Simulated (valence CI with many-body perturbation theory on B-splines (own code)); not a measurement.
Results of a calculation; reference values are marked as such.
# From CI to CI+MBPT in Db55+

Method: valence CI with perturbative core correlation (CI+MBPT): four valence electrons over a frozen Dirac-Fock core [Kr] 4d10, radial functions for each j: 8 s, 8 p, 9 d, 9 f, 6 g, 3 h, 2 i, with the one-electron correlation potential Σ1 (screened to all orders), the two-electron term Σ2, the three-electron term Σ3, Breit, model QED; selected single and double excitations, second order for the rest, scaled by the run's own slope (own B-spline code, finite nucleus).

The last digits are not significant, and no measured levels were compared; by estimate large intervals hold to a few tenths of a per cent, small ones and those within an open d or f shell to about a per cent. Core correlation moves these levels by up to 14000 cm⁻¹, and in measured spectra 5 to 20 % of such shifts remained as error; rates that hang on mixing are uncertain with them. Only levels of the ground parity were solved; by the run's estimate the other parity begins above the list, which can be wrong where configurations are misplaced. The start configuration was taken from a lighter ion of the sequence.

Each rung adds one term. CI alone is the Dirac-Coulomb CI over the frozen core; QED comes last and gives the full result, which names the levels. Energies are above (4f5/2^4) J=4 on the same rung, in cm⁻¹.

Levels are named by their leading jj configuration (3d3/2^4 stands for four electrons in 3d with j = 3/2), which in mixed levels can hold well under half, so a name can repeat and another be missing. Letters in brackets count levels of one name in rising energy.

| Level | CI alone | Σ1 | Σ2 | Σ3 | Breit | QED | Full |
| --- | --- | --- | --- | --- | --- | --- | --- |
| (4f5/2^4) J=2 | 53966 | +28 | -3729 | +915 | +2643 | -14 | 53808 |
| (4f5/2^4) J=0 | 173125 | +194 | -7571 | +800 | +5582 | +24 | 172154 |
| (4f5/2^3 4f7/2) J=5 [a] | 213569 | +1572 | +3517 | +193 | -7882 | +873 | 211842 |
| (4f5/2^3 4f7/2) J=4 [a] | 244423 | +1563 | +1873 | +304 | -6417 | +848 | 242594 |
| (4f5/2^3 4f7/2) J=1 [a] | 255711 | +1594 | +655 | +1070 | -3773 | +862 | 256119 |
| (4f5/2^3 4f7/2) J=6 [a] | 267852 | +1671 | +2643 | +38 | -12137 | +902 | 260969 |
| (4f5/2^3 4f7/2) J=7 | 278129 | +1640 | +2116 | -39 | -14255 | +878 | 268469 |
| (4f5/2^3 4f7/2) J=3 [a] | 273186 | +1614 | +852 | +675 | -6259 | +862 | 270930 |
| (4f5/2^3 4f7/2) J=8 | 285380 | +1628 | +2081 | +265 | -16768 | +867 | 273453 |
| (4f5/2^3 4f7/2) J=2 [a] | 276964 | +1615 | -399 | +754 | -5030 | +861 | 274766 |
| (4f5/2^3 4f7/2) J=3 [b] | 284149 | +1628 | -1127 | +1126 | -4564 | +866 | 282078 |
| (4f5/2^3 4f7/2) J=2 [b] | 298742 | +1673 | +55 | -418 | -5523 | +886 | 295416 |
| (4f5/2^3 4f7/2) J=5 [b] | 323593 | +1701 | -973 | +360 | -9464 | +887 | 316105 |
| (4f5/2^3 4f7/2) J=4 [b] | 355529 | +1730 | -3848 | +2262 | -7893 | +887 | 348666 |
| (4f5/2^3 4f7/2) J=1 [b] | 376138 | +1752 | -4649 | +1149 | -1450 | +892 | 373831 |
| (4f5/2^3 4f7/2) J=4 [c] | 406036 | +1915 | -3819 | +732 | -7155 | +972 | 398681 |
| (4f5/2^3 4f7/2) J=6 [b] | 412343 | +1835 | -3943 | +958 | -10624 | +917 | 401486 |
| (4f5/2^3 4f7/2) J=5 [c] | 438453 | +2005 | -5072 | +969 | -8463 | +1006 | 428898 |
| (4f5/2^3 4f7/2) J=3 [c] | 437674 | +1940 | -6288 | +1631 | -5302 | +965 | 430620 |
| (4f5/2^3 4f7/2) J=2 [c] | 438178 | +1974 | -6445 | +1544 | -4951 | +984 | 431283 |
| (4f5/2^2 4f7/2^2) J=6 [a] | 458055 | +3122 | +6216 | +175 | -15929 | +1719 | 453357 |
| (4f5/2^2 4f7/2^2) J=7 [a] | 489679 | +3219 | +5947 | +223 | -19915 | +1759 | 480912 |
| (4f5/2^2 4f7/2^2) J=8 [a] | 504469 | +3221 | +5545 | +395 | -22586 | +1752 | 492797 |
| (4f5/2^2 4f7/2^2) J=4 [a] | 503615 | +3192 | +4126 | +214 | -13142 | +1731 | 499736 |
| (4f5/2^2 4f7/2^2) J=5 [a] | 507586 | +3152 | +3750 | +259 | -14106 | +1705 | 502347 |
| (4f5/2^2 4f7/2^2) J=2 [a] | 510092 | +3197 | +3772 | +806 | -11031 | +1730 | 508564 |
| (4f5/2^2 4f7/2^2) J=3 [a] | 515748 | +3217 | +3339 | +886 | -12610 | +1739 | 512319 |
| (4f5/2^2 4f7/2^2) J=1 [a] | 525420 | +3227 | +3682 | +167 | -11348 | +1741 | 522890 |
| (4f5/2^2 4f7/2^2) J=2 [b] | 530425 | +3200 | +2246 | -399 | -11298 | +1724 | 525896 |
| (4f5/2^2 4f7/2^2) J=9 | 543248 | +3240 | +4220 | +704 | -25561 | +1741 | 527591 |
| (4f5/2^2 4f7/2^2) J=8 [b] | 546277 | +3265 | +5111 | +10 | -23677 | +1754 | 532739 |

The middle columns are the shifts that each term adds.

(1) How does the ionisation energy move along the ladder, and which term matters most?

Results:

(1) CI alone 3234.0, + Σ1 3238.0, + Σ2 3249.6, + Σ3 3249.7, + Breit 3247.8, + QED 3248.1 eV. The largest step is Σ2, 11.6 eV.

Cost: the calculation behind this needed 3.5 min of wall time on one thread of Intel Xeon at 2.3 GHz. The host was shared with other jobs.
